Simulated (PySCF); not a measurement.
C4H10B, charge +1, singlet, geometry from GFN2-xTB (a state made from the parent by changing its charge); CASSCF(6,4)/STO-3G in PySCF.

Input for PySCF:
```python
from pyscf import gto, scf, mcscf
import numpy

mol = gto.Mole()
mol.atom = '''
    C     2.55795729   -0.08328550    0.34275455
    C     1.34294329    0.11290926   -0.61041216
    B    -0.00024563    0.05756427    0.00502132
    C    -1.34340007   -0.00586019    0.61975003
    C    -2.55741269   -0.04434477   -0.35388772
    H     2.51644052   -1.05355738    0.82729422
    H     3.47351315   -0.02368370   -0.23722550
    H     2.57898591    0.68901772    1.10502373
    H     1.48649287    1.07361808   -1.12724835
    H     1.42649008   -0.64636717   -1.40274277
    H    -1.49469924    0.84960412    1.29501069
    H    -1.41992788   -0.89153289    1.26859201
    H    -3.47301178   -0.09381668    0.22697596
    H    -2.50803778   -0.91568329   -0.99907075
    H    -2.58554464    0.84806702   -0.97094409
'''
mol.basis = 'sto-3g'
mol.charge = 1
mol.verbose = 4
mol.build()

mf = scf.RHF(mol)
mf.kernel()
mc = mcscf.CASSCF(mf, 4, 6)
mc.fix_spin_(ss=0.0)
mc.kernel()
occ = numpy.linalg.eigvalsh(mc.fcisolver.make_rdm1(mc.ci, mc.ncas, mc.nelecas))[::-1]
ss = mc.fcisolver.spin_square(mc.ci, mc.ncas, mc.nelecas)[0]
print('natural occupations', occ.round(4), ' <S^2>', round(ss, 4))
```

What does PySCF print? Leave out banner, timings and long lists.


```
PySCF version 2.14.0

[INPUT] verbose = 4
[INPUT] num. atoms = 15
[INPUT] num. electrons = 38
[INPUT] charge = 1
[INPUT] spin (= nelec alpha-beta = 2S) = 0
[INPUT] symmetry False subgroup None
[INPUT] Mole.unit = angstrom
[INPUT] Symbol           X                Y                Z      unit          X                Y                Z       unit  Magmom
[...]
nuclear repulsion = 154.087081966129
number of shells = 25
number of NR pGTOs = 105
number of NR cGTOs = 35
basis = sto-3g
ecp = {}

******** <class 'pyscf.scf.hf.RHF'> ********
method = RHF
initial guess = minao
damping factor = 0
level_shift factor = 0
DIIS = <class 'pyscf.scf.diis.CDIIS'>
diis_start_cycle = 1
diis_space = 8
diis_damp = 0
SCF conv_tol = 1e-09
SCF conv_tol_grad = None
SCF max_cycles = 50
direct_scf = True
direct_scf_tol = 1e-13
Set gradient conv threshold to 3.16228e-05
Initial guess from minao.
init E= -180.490307336244
[...]
cycle= 1 E= -179.557656789464  delta_E= 0.933  |g|= 0.342  |ddm|= 4.31
[...]
cycle= 2 E= -179.605476853858  delta_E= -0.0478  |g|= 0.069  |ddm|= 0.593
[...]
cycle= 3 E= -179.607710526199  delta_E= -0.00223  |g|= 0.014  |ddm|= 0.135
[...]
cycle= 4 E= -179.607794293204  delta_E= -8.38e-05  |g|= 0.00165  |ddm|= 0.0288
[...]
cycle= 5 E= -179.607795495337  delta_E= -1.2e-06  |g|= 0.00045  |ddm|= 0.00232
[...]
cycle= 6 E= -179.60779562782  delta_E= -1.32e-07  |g|= 6.74e-05  |ddm|= 0.000971
[...]
cycle= 7 E= -179.607795631773  delta_E= -3.95e-09  |g|= 1.86e-05  |ddm|= 0.000164
[...]
cycle= 8 E= -179.607795632097  delta_E= -3.24e-10  |g|= 6.56e-06  |ddm|= 4.37e-05
[...]
Extra cycle  E= -179.607795632135  delta_E= -3.83e-11  |g|= 3.34e-06  |ddm|= 1.18e-05
converged SCF energy = -179.607795632135

******** <class 'pyscf.mcscf.mc1step.CASSCF'> ********
CAS (3e+3e, 4o), ncore = 16, nvir = 15
max_cycle_macro = 50
max_cycle_micro = 4
conv_tol = 1e-07
conv_tol_grad = None
orbital rotation max_stepsize = 0.02
orbital rotation threshold for CI restart = 0.01
augmented hessian ah_max_cycle = 30
augmented hessian ah_conv_tol = 1e-12
augmented hessian ah_linear dependence = 1e-14
augmented hessian ah_level shift = 1e-08
augmented hessian ah_start_tol = 2.5
augmented hessian ah_start_cycle = 3
augmented hessian ah_grad_trust_region = 3
kf_trust_region = 3
kf_interval = 4
ci_response_space = 4
ci_grad_trust_region = 3
with_dep4 0
natorb = False
canonicalization = True
sorting_mo_energy = False
ao2mo_level = 2
internal_rotation = False
[...]
CASCI E = -179.607955342743  S^2 = 0.0000000
[...]
macro iter  40 (  7 JK    2 micro), CASSCF E = -179.617602722492  dE = -8.92494575e-06  S^2 = 0.0000000
               |grad[o]|=0.00015  |grad[c]|=0.00485  |ddm|=0.0019  |maxRot[o]|=0.0698
macro iter  41 (  7 JK    2 micro), CASSCF E = -179.617612744279  dE = -1.00217878e-05  S^2 = 0.0000000
               |grad[o]|=0.000156  |grad[c]|=0.00304  |ddm|=0.00211  |maxRot[o]|=0.0698
macro iter  42 (  7 JK    2 micro), CASSCF E = -179.617617182757  dE = -4.43847810e-06  S^2 = 0.0000000
               |grad[o]|=0.000145  |grad[c]|=0.00646  |ddm|=0.00153  |maxRot[o]|=0.0698
macro iter  43 (  4 JK    1 micro), CASSCF E = -179.617617723766  dE = -5.41008092e-07  S^2 = 0.0000000
               |grad[o]|=0.000102  |grad[c]|=0.000711  |ddm|=8.81e-05  |maxRot[o]|= 0.02
macro iter  44 (  7 JK    2 micro), CASSCF E = -179.617618607797  dE = -8.84031692e-07  S^2 = 0.0000000
               |grad[o]|=0.000129  |grad[c]|=0.0123  |ddm|=0.000577  |maxRot[o]|=0.0694
macro iter  45 (  6 JK    1 micro), CASSCF E = -179.617618777274  dE = -1.69477119e-07  S^2 = 0.0000000
               |grad[o]|=8.38e-05  |grad[c]|=0.0025  |ddm|=8.73e-05  |maxRot[o]|=0.0339
macro iter  46 ( 12 JK    3 micro), CASSCF E = -179.617618248322  dE =  5.28952569e-07  S^2 = 0.0000000
               |grad[o]|=0.000217  |grad[c]|=0.00235  |ddm|=0.000189  |maxRot[o]|=0.0482
macro iter  47 (  7 JK    2 micro), CASSCF E = -179.617618604518  dE = -3.56196381e-07  S^2 = 0.0000000
               |grad[o]|=0.000222  |grad[c]|=0.000329  |ddm|=7.26e-05  |maxRot[o]|=0.021
macro iter  48 (  4 JK    1 micro), CASSCF E = -179.617618763160  dE = -1.58642337e-07  S^2 = 0.0000000
               |grad[o]|=0.000108  |grad[c]|=0.000586  |ddm|=8.08e-05  |maxRot[o]|=0.0219
macro iter  49 (  4 JK    1 micro), CASSCF E = -179.617618788423  dE = -2.52628638e-08  S^2 = 0.0000000
               |grad[o]|=2.91e-05  |grad[c]|=0.000273  |ddm|=2.28e-05  |maxRot[o]|=0.0125
macro iter  50 (  6 JK    1 micro), CASSCF E = -179.617618822618  dE = -3.41942723e-08  S^2 = 0.0000000
               |grad[o]|=6.3e-05  |grad[c]|=0.000787  |ddm|=3.56e-06  |maxRot[o]|=0.0177
1-step CASSCF not converged,  50 macro (466 JK 118 micro) steps
CASSCF canonicalization
Density matrix diagonal elements [1.9967301  1.9998614  1.99287841 0.01053008]
CASSCF energy = -179.617618822618
CASCI E = -179.617618822618  E(CI) = -11.8863750518904  S^2 = 0.0000000
natural occupations [1.9999 1.9998 1.9898 0.0105]  <S^2> 0.0
```

Convergence was not reached.
